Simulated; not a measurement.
Program: an electronic-structure code.

input.yaml

```yaml
crystal:
  lattice:
    - [5.048742, 0.0, 0.0]
    - [0.0, 5.048742, 0.0]
    - [0.0, 0.0, 17.1647]
  atoms:
    - { symbol: H, position: [0.4277868, 0.0, 0.0582591] }
    - { symbol: H, position: [0.0722132, 0.0, 0.0582591] }
    - { symbol: H, position: [0.9277868, 0.0, 0.0582591] }
    - { symbol: H, position: [0.5722132, 0.0, 0.0582591] }
    - { symbol: H, position: [0.4277868, 0.5, 0.0582591] }
    - { symbol: H, position: [0.0722132, 0.5, 0.0582591] }
    - { symbol: H, position: [0.9277868, 0.5, 0.0582591] }
    - { symbol: H, position: [0.5722132, 0.5, 0.0582591] }
    - { symbol: C, position: [0.25, 0.0, 0.0952362] }
    - { symbol: C, position: [0.75, 0.0, 0.0952362] }
    - { symbol: C, position: [0.25, 0.5, 0.0952362] }
    - { symbol: C, position: [0.75, 0.5, 0.0952362] }
    - { symbol: C, position: [0.25, 0.25, 0.1472324] }
    - { symbol: C, position: [0.75, 0.25, 0.1472324] }
    - { symbol: C, position: [0.25, 0.75, 0.1472324] }
    - { symbol: C, position: [0.75, 0.75, 0.1472324] }
    - { symbol: C, position: [0.0, 0.25, 0.1992286] }
    - { symbol: C, position: [0.5, 0.25, 0.1992286] }
    - { symbol: C, position: [0.0, 0.75, 0.1992286] }
    - { symbol: C, position: [0.5, 0.75, 0.1992286] }
    - { symbol: C, position: [0.0, 0.0, 0.2512249] }
    - { symbol: C, position: [0.5, 0.0, 0.2512249] }
    - { symbol: C, position: [0.0, 0.5, 0.2512249] }
    - { symbol: C, position: [0.5, 0.5, 0.2512249] }
    - { symbol: C, position: [0.25, 0.0969069, 0.3008908] }
    - { symbol: C, position: [0.75, 0.0969069, 0.3008908] }
    - { symbol: C, position: [0.25, 0.4030931, 0.2799175] }
    - { symbol: C, position: [0.75, 0.4030931, 0.2799175] }
    - { symbol: H, position: [0.0902766, 0.63316, 0.3265248] }
    - { symbol: H, position: [0.1200828, 0.7847514, 0.3265248] }
basis:
  ecutwfc: 420.0
kpoints:
  mp_grid: { grid: [2, 2, 1] }
hamiltonian:
  xc: pbe
  pseudopotentials: { kind: paw, paw: { folder: soft_1 } }
scf:
  occupations: { method: gaussian, width: 0.02 }
  lower_state_search: "off"
  max_iter: 93
neb:
  images: 3
  f_tol: 0.05
  max_iterations: 8
  order_check: false
  constraints: [{ sites: [0, 1, 2, 3, 4, 5, 6, 7, 8, 9, 10, 11, 12, 13, 14, 15] }]
  final_atoms:
    - { symbol: H, position: [0.4277868832, 0.0, 0.0582591015] }
    - { symbol: H, position: [0.0722131581, 0.0, 0.0582591015] }
    - { symbol: H, position: [0.9277869246, 0.0, 0.0582591015] }
    - { symbol: H, position: [0.5722131995, 0.0, 0.0582591015] }
    - { symbol: H, position: [0.4277868832, 0.5000000414, 0.0582591015] }
    - { symbol: H, position: [0.0722131581, 0.5000000414, 0.0582591015] }
    - { symbol: H, position: [0.9277869246, 0.5000000414, 0.0582591015] }
    - { symbol: H, position: [0.5722131995, 0.5000000414, 0.0582591015] }
    - { symbol: C, position: [0.2500000207, 0.0, 0.0952361533] }
    - { symbol: C, position: [0.750000062, 0.0, 0.0952361533] }
    - { symbol: C, position: [0.2500000207, 0.5000000414, 0.0952361533] }
    - { symbol: C, position: [0.750000062, 0.5000000414, 0.0952361533] }
    - { symbol: C, position: [0.2500000207, 0.2500000207, 0.1472324014] }
    - { symbol: C, position: [0.750000062, 0.2500000207, 0.1472324014] }
    - { symbol: C, position: [0.2500000207, 0.750000062, 0.1472324014] }
    - { symbol: C, position: [0.750000062, 0.750000062, 0.1472324014] }
    - { symbol: C, position: [0.0, 0.2500000207, 0.1992286495] }
    - { symbol: C, position: [0.5000000414, 0.2500000207, 0.1992286495] }
    - { symbol: C, position: [0.0, 0.750000062, 0.1992286495] }
    - { symbol: C, position: [0.5000000414, 0.750000062, 0.1992286495] }
    - { symbol: C, position: [0.0, 0.0, 0.2512248976] }
    - { symbol: C, position: [0.5000000414, 0.0, 0.2512248976] }
    - { symbol: C, position: [0.0, 0.5000000414, 0.2512248976] }
    - { symbol: C, position: [0.5000000414, 0.5000000414, 0.2512248976] }
    - { symbol: C, position: [0.2500000207, 0.0969068991, 0.3008907817] }
    - { symbol: C, position: [0.750000062, 0.0969068991, 0.3008907817] }
    - { symbol: C, position: [0.2500000207, 0.4030931423, 0.2799175051] }
    - { symbol: C, position: [0.750000062, 0.4030931423, 0.2799175051] }
    - { symbol: H, position: [0.0833333402, 0.6343644221, 0.2950648715] }
    - { symbol: H, position: [0.4166667011, 0.1989689802, 0.3282725594] }
  optimiser: bfgs
```

Launched with:

```bash
$ dft run input.yaml --threads 1 --pin off --max-ram 3072MiB --backend cpu --events-out ev --progress --plain --runs-dir out
```

Question: What does the program answer?

Answer: The input was rejected before any iteration.

```
Error: YAML parse error: error: line 85 column 14: unknown variant `bfgs`, expected one of quadratic_models, fire, lbfgs
  --> <input>:85:14
   |
83 |     - { symbol: H, position: [0.0833333402, 0.6343644221, 0.2950648715] }
84 |     - { symbol: H, position: [0.4166667011, 0.1989689802, 0.3282725594] }
85 |   optimiser: bfgs
   |              ^ unknown variant `bfgs`, expected one of quadratic_models, fire, lbfgs
86 | checkpoint: { write: ck, compress: false, write_wavefunctions: false, write_ev…
```

The PBE path search behind this (30 atoms in its input) lasted 0.02 s of wall time on one thread of Arm Neoverse V1. The host was shared with other jobs. The program was a development build.
